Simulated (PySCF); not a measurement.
FZn (SMILES [F][Zn+]), charge +1, singlet, geometry from GFN2-xTB (such geometries of metal compounds can be far from the true shape), atoms displaced at random by about 0.03 Å a coordinate.

PySCF was given this input:
```python
from pyscf import gto, scf, dft

mol = gto.M(
    atom='''
Zn    0.00407844    0.03148013   -0.37963768
F     0.03247751    0.06747572    1.33700170
''',
    basis='6-31g',
    charge=1,
    verbose=4,
)

mf = dft.RKS(mol)
mf.xc = 'r2scan'
mf.kernel()
g = mf.nuc_grad_method()
grad = g.kernel()
```

Q: What does this run give for the HOMO-LUMO gap, total energy, nuclear repulsion energy?

A: 
| Item | Value |
|---|---|
| HOMO-LUMO gap | 2.95 eV |
| total energy | -1878.4747 Eh |
| nuclear repulsion energy | 83.2015 Eh |
